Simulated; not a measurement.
Reactions of `[OH][Na]`.

Calculated with an electronic-structure code (gas phase, PBE0-D4/def2-TZVP geometries, no zero-point term in ΔE). CCSD(T)/CBS is the MP2 limit (def2-TZVPP, def2-QZVPP) plus CCSD(T) − MP2 in def2-TZVPP, frozen cores. This one scheme is used for every species, atoms too. Functionals use def2-TZVPP. Open shells (•) are unrestricted, without spin–orbit coupling. Elements past krypton have def2 core potentials. Bonds to Br, I, Na are less sure, by a few kJ/mol each and by 10 to 20 or more in all where they break to atoms, as the def2 sets lack core-valence functions. Scalar relativity is left out up to krypton.

| reaction | CCSD(T)/CBS(def2) (kJ/mol) |
| --- | --- |
| `[OH][Na]` + `[CH3]`• → `[O][Na]`• + CH₄ | 51 |
| `[OH][Na]` + H–F → `[F][Na]` + H₂O | -73 |
| `[OH][Na]` + `F[C](F)F`• → `[O][Na]`• + `FC(F)F` | ? |
| `[OH][Na]` + CH₃SH → `C[S][Na]` + H₂O | -45 |
| `[OH][Na]` + NH₃ → `[NH2][Na]` + H₂O | ? |
| `[OH][Na]` + CH₄ → `[CH3][Na]` + H₂O | 135 |
| `[OH][Na]` + HBr → `[Na][Br]` + H₂O | -171 |
| `[OH][Na]` + `[SiH3]`• → `[O][Na]`• + SiH₄ | 117 |
| `[OH][Na]` + HI → `[Na][I]` + H₂O | ? |
| `[OH][Na]` → H• + `[O][Na]`• | 524 |

Question: Fill in the missing values. (An estimate is asked.)

Answer: The calculation gave: `[OH][Na]` + `F[C](F)F`• → `[O][Na]`• + `FC(F)F`: +44.8 kJ/mol; `[OH][Na]` + NH₃ → `[NH2][Na]` + H₂O: +71.3 kJ/mol; `[OH][Na]` + HI → `[Na][I]` + H₂O: -182.3 kJ/mol.

Largest T1 diagnostic: 0.016, for `[O][Na]`•.

Wall times of runs on species here (2 to 6 atoms): PBE0-D4/def2-TZVPP single point (20 runs), 0.15 to 2.3 s each; PBE0-D4/def2-TZVP vibrational analysis (20 runs), 0.8 to 56 s each. They ran on 2 to 4 threads of various AMD EPYC, Arm Neoverse and Intel Xeon processors (where recorded). Some hosts were shared, and the program was a development build.
